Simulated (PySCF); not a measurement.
C$_{5}$H$_{5}$, charge +1, singlet, geometry from GFN2-xTB (a state made from the parent by changing its charge); DF-R2SCAN/def2-SVP run with PySCF.

Input for PySCF:
```python
from pyscf import gto, scf, dft

mol = gto.Mole()
mol.atom = '''
    C     0.500745    0.818192   -0.329882
    C    -0.705862    1.170094   -0.088733
    C    -1.009651   -0.279132    0.338490
    C     0.262979   -1.107492    0.193110
    C     1.271335   -0.335880   -0.262403
    H    -1.359705    2.012629   -0.113411
    H    -1.348749   -0.270467    1.378817
    H    -1.802422   -0.671869   -0.305416
    H     0.292823   -2.155447    0.434830
    H     2.300774   -0.509533   -0.498311
'''
mol.basis = 'def2-svp'
mol.charge = 1
mol.spin = 0
mol.verbose = 4
mol.build()

mf = dft.RKS(mol)
mf.xc = 'r2scan'
mf.DIIS = scf.EDIIS
mf = mf.density_fit(auxbasis='def2-universal-jkfit')
mf.kernel()
```

Output, abridged:

```
PySCF version 2.14.0

[INPUT] verbose = 4
[INPUT] num. atoms = 10
[INPUT] num. electrons = 34
[INPUT] charge = 1
[INPUT] spin (= nelec alpha-beta = 2S) = 0
[INPUT] symmetry False subgroup None
[INPUT] Mole.unit = angstrom
[INPUT] Symbol           X                Y                Z      unit          X                Y                Z       unit  Magmom
[...]
nuclear repulsion = 150.763288515988
number of shells = 45
number of NR pGTOs = 155
number of NR cGTOs = 95
basis = def2-svp
ecp = {}

******** <class 'pyscf.df.df_jk.DFRKS'> ********
method = DFRKS
initial guess = minao
damping factor = 0
level_shift factor = 0
DIIS = <class 'pyscf.scf.diis.EDIIS'>
diis_start_cycle = 1
diis_space = 8
diis_damp = 0
SCF conv_tol = 1e-09
SCF conv_tol_grad = None
SCF max_cycles = 50
direct_scf = False
XC library pyscf.dft.libxc version 7.1.2
    S. Lehtola, C. Steigemann, M. J. T. Oliveira, and M. A. L. Marques,  SoftwareX 7, 1–5 (2018)
XC functionals = r2scan
    J. W. Furness, A. D. Kaplan, J. Ning, J. P. Perdew, and J. Sun,  J. Phys. Chem. Lett. 11, 8208–8215 (2020)
    J. W. Furness, A. D. Kaplan, J. Ning, J. P. Perdew, and J. Sun,  J. Phys. Chem. Lett. 11, 9248–9248 (2020)
    J. W. Furness, A. D. Kaplan, J. Ning, J. P. Perdew, and J. Sun,  J. Phys. Chem. Lett. 11, 8208–8215 (2020)
    J. W. Furness, A. D. Kaplan, J. Ning, J. P. Perdew, and J. Sun,  J. Phys. Chem. Lett. 11, 9248–9248 (2020)
radial grids:
    Treutler-Ahlrichs [JCP 102, 346 (1995); DOI:10.1063/1.469408] (M4) radial grids

becke partition: Becke, JCP 88, 2547 (1988); DOI:10.1063/1.454033
pruning grids: <function nwchem_prune>
grids dens level: 3
symmetrized grids: False
atomic radii adjust function: <function treutler_atomic_radii_adjust>
small_rho_cutoff = 0
Set gradient conv threshold to 3.16228e-05
Initial guess from minao.
tot grids = 119632
init E= -193.786123615103
[...]
cycle= 1 E= -192.815596918711  delta_E= 0.971  |g|= 0.307  |ddm|= 3.52
[...]
cycle= 2 E= -192.731238067612  delta_E= 0.0844  |g|= 0.643  |ddm|= 0.907
[...]
cycle= 3 E= -192.810725671935  delta_E= -0.0795  |g|= 0.328  |ddm|= 0.836
[...]
cycle= 4 E= -192.825671065225  delta_E= -0.0149  |g|= 0.243  |ddm|= 0.241
[...]
cycle= 5 E= -192.825671065603  delta_E= -3.78e-10  |g|= 0.243  |ddm|= 3.21e-09
[...]
cycle= 6 E= -192.825671065268  delta_E= 3.35e-10  |g|= 0.243  |ddm|= 2.85e-09
[...]
cycle= 7 E= -192.825671067638  delta_E= -2.37e-09  |g|= 0.243  |ddm|= 2.01e-08
[...]
cycle= 8 E= -192.825671068674  delta_E= -1.04e-09  |g|= 0.243  |ddm|= 8.78e-09
[...]
cycle= 9 E= -192.825671069912  delta_E= -1.24e-09  |g|= 0.243  |ddm|= 1.05e-08
[...]
cycle= 10 E= -192.825671064833  delta_E= 5.08e-09  |g|= 0.243  |ddm|= 4.3e-08
[...]
cycle= 11 E= -192.728597274847  delta_E= 0.0971  |g|= 0.646  |ddm|= 0.753
[...]
cycle= 12 E= -192.793176725307  delta_E= -0.0646  |g|= 0.409  |ddm|= 0.914
[...]
cycle= 13 E= -192.826789006363  delta_E= -0.0336  |g|= 0.233  |ddm|= 0.339
[...]
cycle= 14 E= -192.826789006621  delta_E= -2.58e-10  |g|= 0.233  |ddm|= 2.57e-09
[...]
cycle= 15 E= -192.826789006681  delta_E= -6.04e-11  |g|= 0.233  |ddm|= 6.11e-10
[...]
cycle= 16 E= -192.82678900672  delta_E= -3.87e-11  |g|= 0.233  |ddm|= 3.73e-10
[...]
cycle= 17 E= -192.826789024863  delta_E= -1.81e-08  |g|= 0.233  |ddm|= 1.81e-07
[...]
cycle= 18 E= -192.82678903102  delta_E= -6.16e-09  |g|= 0.233  |ddm|= 6.13e-08
[...]
cycle= 19 E= -192.826789005475  delta_E= 2.55e-08  |g|= 0.233  |ddm|= 2.54e-07
[...]
cycle= 20 E= -192.709392799265  delta_E= 0.117  |g|= 0.697  |ddm|= 0.784
[...]
cycle= 21 E= -192.777736966553  delta_E= -0.0683  |g|= 0.469  |ddm|= 1.02
[...]
cycle= 22 E= -192.825519590023  delta_E= -0.0478  |g|= 0.239  |ddm|= 0.391
[...]
cycle= 23 E= -192.825519594497  delta_E= -4.47e-09  |g|= 0.239  |ddm|= 4.38e-08
[...]
cycle= 24 E= -192.825519594129  delta_E= 3.68e-10  |g|= 0.239  |ddm|= 3.62e-09
[...]
cycle= 25 E= -192.825519594328  delta_E= -1.99e-10  |g|= 0.239  |ddm|= 1.97e-09
[...]
cycle= 26 E= -192.825519594653  delta_E= -3.25e-10  |g|= 0.239  |ddm|= 3.17e-09
[...]
cycle= 27 E= -192.825519592106  delta_E= 2.55e-09  |g|= 0.239  |ddm|= 2.49e-08
[...]
cycle= 28 E= -192.825519594365  delta_E= -2.26e-09  |g|= 0.239  |ddm|= 2.21e-08
[...]
cycle= 29 E= -192.680343358468  delta_E= 0.145  |g|= 0.768  |ddm|= 0.858
[...]
cycle= 30 E= -192.763208393369  delta_E= -0.0829  |g|= 0.519  |ddm|= 1.13
[...]
cycle= 31 E= -192.821502387725  delta_E= -0.0583  |g|= 0.263  |ddm|= 0.427
[...]
cycle= 32 E= -192.821502387461  delta_E= 2.64e-10  |g|= 0.263  |ddm|= 2.33e-09
[...]
cycle= 33 E= -192.821502387666  delta_E= -2.06e-10  |g|= 0.263  |ddm|= 1.81e-09
[...]
cycle= 34 E= -192.821502388215  delta_E= -5.49e-10  |g|= 0.263  |ddm|= 4.83e-09
[...]
cycle= 35 E= -192.821502405071  delta_E= -1.69e-08  |g|= 0.263  |ddm|= 1.48e-07
[...]
cycle= 36 E= -192.821502388259  delta_E= 1.68e-08  |g|= 0.263  |ddm|= 1.47e-07
[...]
cycle= 37 E= -192.821502388258  delta_E= 1.76e-12  |g|= 0.263  |ddm|= 3.77e-11
[...]
cycle= 38 E= -192.63485746048  delta_E= 0.187  |g|= 0.867  |ddm|= 0.978
[...]
cycle= 39 E= -192.744102402827  delta_E= -0.109  |g|= 0.577  |ddm|= 1.27
[...]
cycle= 40 E= -192.812313279788  delta_E= -0.0682  |g|= 0.312  |ddm|= 0.477
[...]
cycle= 41 E= -192.812313281555  delta_E= -1.77e-09  |g|= 0.312  |ddm|= 1.32e-08
[...]
cycle= 42 E= -192.812313283138  delta_E= -1.58e-09  |g|= 0.312  |ddm|= 1.18e-08
[...]
cycle= 43 E= -192.812313279399  delta_E= 3.74e-09  |g|= 0.312  |ddm|= 2.79e-08
[...]
cycle= 44 E= -192.81231327925  delta_E= 1.49e-10  |g|= 0.312  |ddm|= 1.11e-09
[...]
cycle= 45 E= -192.812313279053  delta_E= 1.97e-10  |g|= 0.312  |ddm|= 1.48e-09
[...]
cycle= 46 E= -192.812313278452  delta_E= 6.01e-10  |g|= 0.312  |ddm|= 4.47e-09
[...]
cycle= 47 E= -192.552916017138  delta_E= 0.259  |g|= 1.02  |ddm|= 1.17
[...]
cycle= 48 E= -192.709685318496  delta_E= -0.157  |g|= 0.668  |ddm|= 1.49
[...]
cycle= 49 E= -192.790533468246  delta_E= -0.0808  |g|= 0.409  |ddm|= 0.582
[...]
cycle= 50 E= -192.790533468254  delta_E= -7.28e-12  |g|= 0.409  |ddm|= 5.06e-11
SCF not converged.
SCF energy = -192.790533468254
```

Convergence was not reached.
